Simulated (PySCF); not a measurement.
Predicted microwave data (PySCF 2.14.0, PBE0-D3(BJ)/def2-SVP geometry optimisation, gas phase) for one isomer of C10H12:

```
Rotational constants : A = 4050, B = 741.1, C = 661.6 MHz
Dipole components    : |μa| = 0.09 D, |μb| = 0.00 D, |μc| = 0.06 D
Inertial defect      : -42.89 u·Å²
κ                    : -0.95
```

Question: Which structure is it? (One computed conformer of each.)
A. `[CH2:1]=[C:2]([CH3:3])[c:4]1[cH:5][cH:6][cH:7][c:8]([CH3:9])[cH:10]1` with C1–C2–C4–C5 26°
B. `C#C[C@@H]1C[C@H]2C=C[C@@H]1CC2`
C. `[CH2:1]=[CH:2][c:3]1[cH:4][cH:5][cH:6][c:7]([CH2:8][CH3:9])[cH:10]1` with C1–C2–C3–C4 179°, C6–C7–C8–C9 -90°
D. `[CH2:1]=[CH:2][c:3]1[cH:4][cH:5][c:6]([CH3:7])[c:8]([CH3:9])[cH:10]1` with C1–C2–C3–C4 -2°
E. `[C@H]12C(C)=C[C@@H](C(=C2)C)C=C1`
F. `[CH3:1][c:2]1[cH:3][cH:4][c:5]([CH:6]2[CH2:7][CH2:8]2)[cH:9][cH:10]1` with C4–C5–C6–C7 36° (1-cyclopropyl-4-methylbenzene)

Answer: F. It is Cc1ccc(C2CC2)cc1, a near-prolate asymmetric top. The candidates at the same level (rigid rotor, commonest isotopes):

| SMILES | A (MHz) | B (MHz) | C (MHz) | μa (D) | μb (D) | μc (D) | Δ (u·Å²) | point group | rotor |
| --- | --- | --- | --- | --- | --- | --- | --- | --- | --- |
| C=Cc1ccc(C)c(C)c1 | 2927 | 858.3 | 669.2 | 1.00 | 0.14 | 0.00 | -6.34 | near Cs | asymmetric top |
| Cc1ccc(C2CC2)cc1 | 4050 | 741.1 | 661.6 | 0.09 | 0.00 | 0.06 | -42.89 | – | near-prolate asymmetric top |
| C=Cc1cccc(CC)c1 | 2062 | 943.6 | 683.5 | 0.47 | 0.10 | 0.02 | -41.28 | C1 | asymmetric top |
| CC1=C[C@@H]2C=C[C@H]1C=C2C | 2262 | 1228 | 1125 | 0.00 | 0.21 | 0.00 | -185.73 | C2 | asymmetric top |
| C=C(C)c1cccc(C)c1 | 2425 | 950.7 | 703.0 | 0.38 | 0.58 | 0.02 | -21.16 | C1 | asymmetric top |
| C#C[C@@H]1C[C@H]2C=C[C@@H]1CC2 | 2483 | 1146 | 1139 | 0.60 | 0.11 | 0.05 | -201.03 | C1 | near-prolate asymmetric top |

`C=Cc1ccc(C)c(C)c1` has A 28 % too low; `CC1=C[C@@H]2C=C[C@H]1C=C2C` has C 70 % too high; `C#C[C@@H]1C[C@H]2C=C[C@@H]1CC2` has C 72 % too high; `C=Cc1cccc(CC)c1` has A 49 % too low; `C=C(C)c1cccc(C)c1` has A 40 % too low. No structure here is proved a minimum.

Run times: 6 timed runs behind this (PBE0-D3(BJ)/def2-SVP geometry optimisation; inputs of 22 atoms) took 83 s to 3.8 min of wall time each (median 2.2 min), on one thread of Arm Neoverse N1 (where recorded). Some hosts were shared with other jobs.
